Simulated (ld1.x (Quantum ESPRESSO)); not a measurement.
**Building the ultrasoft potential for Sm (LDA (PZ), scalar-relativistic).**

ld1.x (Quantum ESPRESSO) 7.5 was run on this input:

```
&input
   title='Sm', zed=62., rel=1, dft='PZ', iswitch=3,
   config='[Xe] 4f6 5d0 6s2 6p0',
   nld=3, rlderiv=4.30, eminld=-5.0, emaxld=5.0, deld=0.02
 /
 &inputp
   pseudotype=3, tm=.true., lloc=-1, rcloc=1.55,
   nlcc=.false.,
   file_pseudopw='Sm.UPF', file_wfcaegen='ae.wfc', file_wfcncgen='nc.wfc', file_beta='beta', file_chi='chi', file_wfcusgen='us.wfc'
 /
6
5S  1  0   2.00   0.00  1.80  2.00  0.0
6S  2  0   2.00   0.00  1.80  2.00  0.0
5P  2  1   6.00   0.00  2.30  2.45  0.0
6P  3  1   0.00   0.00  2.30  2.45  0.0
5D  3  2   0.00   0.00  3.10  3.95  0.0
5D  3  2   0.00   0.70  3.10  3.95  0.0
 &test
   configts(1)='5s2 5p6 5d0 6s2 6p0'
 /
```

Command:

```bash
ld1.x < Sm.in > Sm.out
```

The program printed (shortened: banner, matrices, multipoles, cross overlaps and the repeated all-electron block are left out):

```
Program LD1 v.7.5
     --------------------------- All-electron run ----------------------------

     Sm
     scalar relativistic calculation

     atomic number is 62.00
     dft =PZ   lsd =0 sic =0 latt =0  beta=0.20 tr2=1.0E-14
     Exchange-correlation= PZ
                           (   1   1   0   0   0   0   0)
     mesh =1259 r(mesh) =  99.27220 a.u. xmin = -7.00 dx = 0.01250
     1 Ry =  13.60569312 eV, c = 137.03599908

     n l     nl                  e(Ry)          e(Ha)          e(eV)
     1 0     1S 1( 2.00)     -3427.6044     -1713.8022    -46634.9338
     2 0     2S 1( 2.00)      -560.1830      -280.0915     -7621.6777
     2 1     2P 1( 6.00)      -499.9251      -249.9625     -6801.8271
     3 0     3S 1( 2.00)      -122.6945       -61.3473     -1669.3440
     3 1     3P 1( 6.00)      -103.8575       -51.9287     -1413.0527
     4 0     4S 1( 2.00)       -24.3429       -12.1714      -331.2015
     4 1     4P 1( 6.00)       -18.1484        -9.0742      -246.9221
     3 2     3D 1(10.00)       -78.2976       -39.1488     -1065.2929
     5 0     5S 1( 2.00)        -3.1888        -1.5944       -43.3860
     5 1     5P 1( 6.00)        -1.7139        -0.8569       -23.3186
     4 2     4D 1(10.00)        -9.4573        -4.7287      -128.6736
     4 3     4F 1( 6.00)        -0.1958        -0.0979        -2.6647
     5 2     5D 1( 0.00)        -0.1349        -0.0675        -1.8360
     6 0     6S 1( 2.00)        -0.2739        -0.1369        -3.7260
     6 1     6P 1( 0.00)        -0.0924        -0.0462        -1.2566

     final scf error:  4.6E-15 reached in  30 iterations

     Etot =  -20839.998458 Ry,  -10419.999229 Ha, -283542.623698 eV

     Ekin =   22272.868402 Ry,   11136.434201 Ha,  303037.812442 eV
     Encl =  -50748.723969 Ry,  -25374.361985 Ha, -690471.564710 eV
     Eh   =    8091.884939 Ry,    4045.942469 Ha,  110095.703260 eV
     Exc  =    -456.027828 Ry,    -228.013914 Ha,   -6204.574690 eV

     normalization and overlap integrals

     s(1S/1S) =  1.000000  <r> =   0.0228  <r2> =    0.0007  r(max) =   0.0144
     s(2S/2S) =  1.000000  <r> =   0.0971  <r2> =    0.0111  r(max) =   0.0819
     s(2P/2P) =  1.000000  <r> =   0.0855  <r2> =    0.0089  r(max) =   0.0662
     s(3S/3S) =  1.000000  <r> =   0.2552  <r2> =    0.0744  r(max) =   0.2341
     s(3P/3P) =  1.000000  <r> =   0.2535  <r2> =    0.0745  r(max) =   0.2283
     s(4S/4S) =  1.000000  <r> =   0.5794  <r2> =    0.3791  r(max) =   0.5408
     s(4P/4P) =  1.000000  <r> =   0.6136  <r2> =    0.4284  r(max) =   0.5615
     s(3D/3D) =  1.000000  <r> =   0.2311  <r2> =    0.0628  r(max) =   0.1869
     s(5S/5S) =  1.000000  <r> =   1.4086  <r2> =    2.2352  r(max) =   1.2654
     s(5P/5P) =  1.000000  <r> =   1.6631  <r2> =    3.1523  r(max) =   1.4339
     s(4D/4D) =  1.000000  <r> =   0.6710  <r2> =    0.5229  r(max) =   0.5903
     s(4F/4F) =  1.000001  <r> =   1.0181  <r2> =    1.4671  r(max) =   0.6129
     s(5D/5D) =  1.000000  <r> =   3.2911  <r2> =   13.5808  r(max) =   2.1932
     s(6S/6S) =  1.000000  <r> =   4.2594  <r2> =   20.6277  r(max) =   3.6160
     s(6P/6P) =  1.000000  <r> =   5.9537  <r2> =   40.7071  r(max) =   4.9425

     ------------------------ End of All-electron run ------------------------

     --------------------- Generating US pseudopotential ---------------------

      Generating local potential from pseudized AE potential:
      Matching radius rcloc =   1.5500

      Local pseudo, rcloc= 1.565 Estimated cut-off energy=    10.17 Ry

      Wfc   5S  rcut= 1.818  Using Troullier-Martins method
      Wfc-us  5S rcutus= 2.009  Estimated cut-off energy=    13.21 Ry

      Wfc   6S  rcut= 1.818  Using Troullier-Martins method
      Wfc-us  6S rcutus= 2.009  Estimated cut-off energy=    25.38 Ry

      Wfc   5P  rcut= 2.277  Using Troullier-Martins method
      Wfc-us  5P rcutus= 2.454  Estimated cut-off energy=    13.98 Ry

      Wfc   6P  rcut= 2.277  Using Troullier-Martins method
      Wfc-us  6P rcutus= 2.454  Estimated cut-off energy=    25.23 Ry

      Wfc   5D  rcut= 3.074  Using Troullier-Martins method
      Wfc-us  5D rcutus= 3.947  Estimated cut-off energy=     7.40 Ry

      Wfc   5D  rcut= 3.074  Using Troullier-Martins method
      Wfc-us  5D rcutus= 3.947  Estimated cut-off energy=    13.95 Ry

     ------------------- End of pseudopotential generation -------------------

     Computing logarithmic derivative in   4.28078
     Computing logarithmic derivative in   4.28078
     Computing the partial wave expansion
     R is outside the sphere for l=    0 j= 0.00
     R is outside the sphere for l=    0 j= 0.00
     R is outside the sphere for l=    1 j= 0.00
     R is outside the sphere for l=    1 j= 0.00
     R is outside the sphere for l=    2 j= 0.00
     R is outside the sphere for l=    2 j= 0.00

     ---------------------- Testing the pseudopotential ----------------------

     Sm
     scalar relativistic calculation

     atomic number is 62.00   valence charge is 10.00
     dft =PZ   lsd =0 sic =0 latt =0  beta=0.20 tr2=1.0E-14
     mesh =1259 r(mesh) =  99.27220 xmin = -7.00 dx = 0.01250

     n l     nl             e AE (Ry)        e PS (Ry)    De AE-PS (Ry)
     1 0     5S   1( 2.00)       -3.18881       -3.28233        0.09353  !
     2 1     5P   1( 6.00)       -1.71389       -1.80125        0.08736  !
     3 2     5D   1( 0.00)       -0.13495       -0.17543        0.04048  !
     2 0     6S   1( 2.00)       -0.27386       -0.24734       -0.02652  !
     3 1     6P   1( 0.00)       -0.09236       -0.09792        0.00556  !

     eps = 3.8E-15  iter = 26

     Etot =  -20839.998458 Ry,  -10419.999229 Ha, -283542.623698 eV
     Etotps =   -60.301360 Ry,     -30.150680 Ha,    -820.441795 eV

     Ekin =      18.294210 Ry,       9.147105 Ha,     248.905405 eV
     Encl =    -128.088619 Ry,     -64.044309 Ha,   -1742.734437 eV
     Ehrt =      44.831725 Ry,      22.415863 Ha,     609.966695 eV
     Ecxc =      -7.793068 Ry,      -3.896534 Ha,    -106.030086 eV
     Epseu=      12.454391 Ry,       6.227196 Ha,     169.450627 eV

     ---------------------- End of pseudopotential test ----------------------
```

A Bessel basis up to 400 Ry misses an occupied level by 0.91 Ry, so cutoffs and ghosts were not judged. Its overlap operator is not positive definite in a basis up to 400 Ry (lowest eigenvalue p -0.13, d -5.49), so the file is unfit for use: the generalised eigenproblem breaks down once the basis is large enough, and its test numbers describe a broken file. The potential misses its own reference levels by up to 1.3 eV, so it is not fit for use.

Generation and configuration tests took about 2.9 s on one core of a shared server CPU.
